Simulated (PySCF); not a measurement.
# Correlation energy of Bk⁸²⁺ (berkelium, charge +82)

[Ne] 3s2 3p3, high-spin 4S determinant. All numbers are calculated (PySCF 2.14, the spin-free X2C one-electron Hamiltonian (Gaussian nucleus), in an uncontracted even-tempered set (16 s from 31 bohr⁻², ratio 2.5; 13 p from 40 bohr⁻², ratio 2.5; 4 d from 150 bohr⁻², ratio 2.7; 4 f from 230 bohr⁻², ratio 2.7)). Frozen: 1s2; 13 electrons correlated; the 18 highest virtual orbitals of each spin left out.

```tsv
level	correlation energy (mhartree)
CCSD	-610.73
(T)	-0.23
CCSD(T)	-610.96
```

Diagnostics: T1 = 6.2e-05, D1 = 0.0002, largest double amplitude 0.009.

Spin-orbit coupling is strong in this species (close to jj coupling), so the high-spin LS determinant is a model state, not a physical level.

Cost of the coupled-cluster step: roughly 23 core-seconds, for 13 correlated electrons.

At this charge the one-electron X2C treatment keeps the bare 1/r₁₂, with no two-electron picture change or Breit term. The effect here is smaller than on the frozen 1s shell; and a scalar Hamiltonian misses the large spin-orbit splitting of the p shells, which matters for ns² → np² pairs.

Spin-orbit coupling is strong in this species, so the high-spin LS determinant is a model state.
